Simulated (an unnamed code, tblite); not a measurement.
Cost and result up the ladder for In9As8H24⁻ (41 atoms). The state is a singlet with charge -1. Geometry: PBE-D4/def2-SVP.

| atom | x (Å) | y (Å) | z (Å) |
| --- | --- | --- | --- |
| As1 | 0.072 | 3.205 | 3.092 |
| As2 | 0.129 | 2.540 | -1.544 |
| As3 | 2.048 | -3.983 | 0.136 |
| As4 | 0.917 | -1.567 | -2.810 |
| As5 | 1.839 | -0.098 | 1.190 |
| As6 | -3.209 | 1.775 | 0.889 |
| As7 | -1.808 | -2.129 | -0.013 |
| As8 | -2.797 | 0.527 | -3.118 |
| In9 | 2.527 | 2.225 | 2.375 |
| In10 | 3.518 | -2.186 | 1.571 |
| In11 | 1.914 | 0.471 | -1.372 |
| In12 | -2.289 | 4.082 | 1.942 |
| In13 | -2.594 | 2.759 | -1.439 |
| In14 | 2.079 | -4.023 | -2.566 |
| In15 | -0.362 | -4.037 | 1.199 |
| In16 | -1.701 | -1.897 | -2.665 |
| In17 | -0.538 | -0.854 | 1.990 |
| H18 | -0.332 | 2.330 | 4.281 |
| H19 | 0.491 | 4.399 | 3.965 |
| H20 | 0.609 | 3.425 | -2.699 |
| H21 | 0.629 | 3.472 | -0.440 |
| H22 | 2.534 | -5.380 | 0.546 |
| H23 | 1.131 | -1.145 | -4.269 |
| H24 | -4.639 | 2.360 | 0.798 |
| H25 | -3.246 | -2.374 | 0.447 |
| H26 | -2.479 | 0.804 | -4.595 |
| H27 | -4.280 | 0.225 | -3.365 |
| H28 | 3.085 | 3.318 | 1.120 |
| H29 | 3.391 | 1.915 | 3.868 |
| H30 | 4.984 | -1.866 | 0.668 |
| H31 | 3.440 | -2.695 | 3.243 |
| H32 | 3.418 | 1.033 | -2.065 |
| H33 | -1.651 | 5.230 | 0.757 |
| H34 | -3.230 | 4.659 | 3.312 |
| H35 | -3.117 | 4.105 | -2.427 |
| H36 | 3.736 | -3.920 | -3.117 |
| H37 | 0.905 | -5.179 | -3.163 |
| H38 | -1.109 | -5.440 | 1.913 |
| H39 | -0.064 | -2.707 | 2.605 |
| H40 | -2.495 | -3.174 | -3.554 |
| H41 | -1.455 | -0.208 | 3.314 |

The unnamed code on 4 threads of AMD EPYC 7R13 on a shared host and a share (37 GiB) of an NVIDIA H100 80GB HBM3; xTB runs through tblite. Times are rough, summed over both states, and most runs start from the orbitals of an earlier one. PBE0-D4/def2-SVP serves as the yardstick here, not as an exact answer. The other state is a triplet.

In the def2 sets In takes a core potential; there is no spin–orbit coupling. The xTB rows come from tblite. Single mean-field runs in def2-SVP are fitted with def2-universal-jkfit. HOMO above LUMO, or a gap near zero within one spin, warns that the state may not be the lowest or that an electron is smeared out.

xTB has no spin-polarisation term.

| level | functions | wall time | vertical triplet (eV) | difference from PBE0-D4/def2-SVP (eV) | remarks |
| --- | --- | --- | --- | --- | --- |
| GFN2-xTB | 177 | – | 2.63 | -1.11 | – |
| GFN1-xTB | 201 | – | 2.74 | -1.00 | – |
| PBE-D4/def2-SVP | 610 | 20 s | 3.18 | -0.56 | HOMO above zero (triplet), gap within one spin near zero (triplet) |
| PBE0-D4/def2-SVP (with forces) | 610 | 29 s | 3.74 | 0.00 | – |
